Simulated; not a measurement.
Reactions of CH7BClNSi, SMILES `[SiH3]NCBCl`.

Gas-phase electronic energies from the program, PBE0-D4/def2-TZVP geometries. CCSD(T)/CBS adds triple-zeta CCSD(T) − MP2 to the extrapolated MP2 energy (def2 sets, frozen cores). This one scheme is used for every species. Each species was taken in one conformer, which may not be the lowest.

Q: Order these by ΔE at CCSD(T)/CBS, lowest first. (Estimate.)
A. `[SiH3]NCBCl` + H₂ → `BCN[SiH3]` + HCl
B. `[SiH3]NCBCl` + `CC(=N)[SiH3]` → `C/C([SiH3])=N\[SiH3]` + `NCBCl`
C. `[SiH3]NCBCl` + H–F → `FCN[SiH3]` + `BCl`
D. `[SiH3]NCBCl` → `NBC[SiH2]Cl`
E. `[SiH3]NCBCl` → `BC[SiH](N)Cl`
F. `[SiH3]NCBCl` + `COCS` → `SCOBCl` + `CCN[SiH3]`
G. `[SiH3]NCBCl` → `N[SiH2]CBCl`
H. `[SiH3]NCBCl` + `C=CC(C)C` → `CC(C)BCl` + `C=CCN[SiH3]`

A: D (-48.2 kcal/mol), F (-44.3 kcal/mol), E (-30.3 kcal/mol), G (-27.1 kcal/mol), H (-1.2 kcal/mol), B (+2.9 kcal/mol), C (+12.2 kcal/mol), A (+18.3 kcal/mol).

Largest T1 diagnostic: 0.013, for `C/C([SiH3])=N\[SiH3]`.

Wall-clock times of runs on species here: PBE0-D4/def2-TZVP vibrational analysis (11 runs), 0.15 s to 5 min each. They ran on 2 to 4 threads of various AMD EPYC, Arm Neoverse and Intel Xeon processors (where recorded). Some shared hosts; development build.
